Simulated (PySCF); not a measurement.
## From a computed spectrum to the compound

A species of 7 atoms with charge -1 has these harmonic modes (PBE0, small Gaussian bases with core potentials, PySCF 2.14.0):

| cm⁻¹ | km/mol | symmetry |
| --- | --- | --- |
| 41 | 30.5 | e' |
| 41 | 30.5 | e' |
| 59 | 32.8 | a2'' |
| 123 | 0.0 | e'' |
| 123 | 0.0 | e'' |
| 136 | 0.0 | a2' |
| 136 | 15.1 | e' |
| 136 | 15.1 | e' |
| 191 | 5.4 | a2'' |
| 350 | 90.0 | e' |
| 350 | 90.0 | e' |
| 362 | 0.0 | a1' |
| 2212 | 260.0 | e' |
| 2212 | 260.0 | e' |
| 2222 | 0.0 | a1' |

Question: Which species is it, and in which structure?

Answer: [Hg(NC)3]− (singlet):
```xyz
7

Hg    0.0000    0.0000    0.0000
N     2.1193    0.0000    0.0000
C     3.2955    0.0000    0.0000
N    -1.0597    1.8354    0.0000
C    -1.6477    2.8540    0.0000
N    -1.0597   -1.8354    0.0000
C    -1.6478   -2.8540    0.0000
```
Ideal gas at 298.15 K and 1 bar: S = 433.8 J/(mol K), Cp = 125.8 J/(mol K), H − H(0 K) = 29.8 kJ/mol (rigid rotor, harmonic modes, spin degeneracy alone; the modes under 60 cm⁻¹ make these uncertain). 
 This is one of several that fit.

Time and hardware: the PySCF run behind this (7 atoms in its input) took 58 s on 2 threads of Arm Neoverse V2. The host was shared with other jobs.
